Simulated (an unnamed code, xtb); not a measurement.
## C3H2Cl2O2: which of two isomers lies lower

We compare X, `O=C(O)/C(Cl)=C/Cl`, a singlet, with Y, `O=C(Cl)CC(=O)Cl`, a singlet. Both are isolated molecules in the gas phase, relaxed with PBE0-D3(BJ)/def2-SVP; the shapes shown needn't be the lowest conformers.

X (Å):

```yaml
atoms:
  - { symbol: C, position_ang: [-1.6086, -1.6503, 1.6879] }
  - { symbol: C, position_ang: [-0.3296, -1.2029, 1.0650] }
  - { symbol: C, position_ang: [-0.2189, 0.0946, 0.7362] }
  - { symbol: Cl, position_ang: [0.9244, -2.3410, 0.7987] }
  - { symbol: Cl, position_ang: [1.1537, 0.7903, 0.0209] }
  - { symbol: O, position_ang: [-2.5312, -0.9058, 1.9033] }
  - { symbol: O, position_ang: [-1.6236, -2.9480, 1.9785] }
  - { symbol: H, position_ang: [-2.4900, -3.1297, 2.3740] }
  - { symbol: H, position_ang: [-1.0588, 0.7639, 0.9348] }
```

Y (Å):

```json
{"atom": "C", "x (Å)": "-1.2056", "y (Å)": "-1.7040", "z (Å)": "-0.8784"}
{"atom": "C", "x (Å)": "0.2118", "y (Å)": "-2.1851", "z (Å)": "-1.0693"}
{"atom": "C", "x (Å)": "0.9907", "y (Å)": "-1.3215", "z (Å)": "-2.0309"}
{"atom": "Cl", "x (Å)": "-2.1404", "y (Å)": "-2.8440", "z (Å)": "0.1137"}
{"atom": "Cl", "x (Å)": "0.4420", "y (Å)": "-1.5325", "z (Å)": "-3.7045"}
{"atom": "O", "x (Å)": "-1.6743", "y (Å)": "-0.7001", "z (Å)": "-1.2866"}
{"atom": "O", "x (Å)": "1.8788", "y (Å)": "-0.5957", "z (Å)": "-1.7477"}
{"atom": "H", "x (Å)": "0.7141", "y (Å)": "-2.1635", "z (Å)": "-0.0895"}
{"atom": "H", "x (Å)": "0.1908", "y (Å)": "-3.2268", "z (Å)": "-1.4216"}
```

Quicker runs give these differences E(Y) − E(X): GFN2-xTB −17.8 kJ/mol; HF/STO-3G −103.1 kJ/mol (at GFN2-xTB geometries); r2SCAN-D4/def2-SVP −41.1 kJ/mol (at GFN2-xTB geometries).

Q: Estimate E(Y) − E(X) at the level CCSD(T)/def2-SVP + ΔMP2/def2-TZVPP.

A: Calculated at CCSD(T)/def2-SVP + ΔMP2/def2-TZVPP: E(Y) − E(X) = −28.1 kJ/mol, so structure Y lies lower.

Level by level:

| level | geometry | E(Y) − E(X) (kJ/mol) | departure from the last row (kJ/mol) | job, with rough time for the two |
| --- | --- | --- | --- | --- |
| GFN2-xTB | GFN2-xTB | −17.8 | +10.3 | optimisation |
| HF/STO-3G | GFN2-xTB | −103.1 | −75.0 | single point, 0.75 s |
| r2SCAN-D4/def2-SVP | GFN2-xTB | −41.1 | −13.0 | single point, 3.9 s |
| PBE0-D3(BJ)/def2-SVP | PBE0-D3(BJ)/def2-SVP | −33.5 | −5.4 | optimisation, 49 s |
| HF/def2-SVP | PBE0-D3(BJ)/def2-SVP | −29.3 | −1.2 | part of the CCSD(T) run |
| MP2/def2-SVP | PBE0-D3(BJ)/def2-SVP | −45.1 | −17.0 | part of the CCSD(T) run |
| CCSD(T)/def2-SVP | PBE0-D3(BJ)/def2-SVP | −43.4 | −15.3 | single point |
| CCSD(T)/def2-SVP + ΔMP2/def2-TZVPP | PBE0-D3(BJ)/def2-SVP | −28.1 |  | single point, 60 s |

As drawn, Y has 1 C=O, 1 C–C, 1 C–H in place of 1 C–O, 1 C=C, 1 O–H.

The levels shown agree on the order. The largest departure from CCSD(T)/def2-SVP + ΔMP2/def2-TZVPP is that of HF/STO-3G, 75.0 kJ/mol. The last row adds to CCSD(T) the change of the MP2 difference between the two basis sets, here +15.3 kJ/mol, a large step that makes the value less sure.

With thermal terms from frequencies at re-optimised GFN2-xTB minima (ideal gas, soft modes damped towards free rotors, one conformer each, 298.15 K, 1 atm): on the last row, ΔE + ΔZPE = −28.0, ΔH = −27.7, ΔG = −29.1 kJ/mol.

The correlated steps freeze 15 core orbitals. Programs: unnamed code, xtb 6.7.1; the last row on 2 threads of Intel(R) Xeon(R) Processor @ 2.70GHz on a shared host.
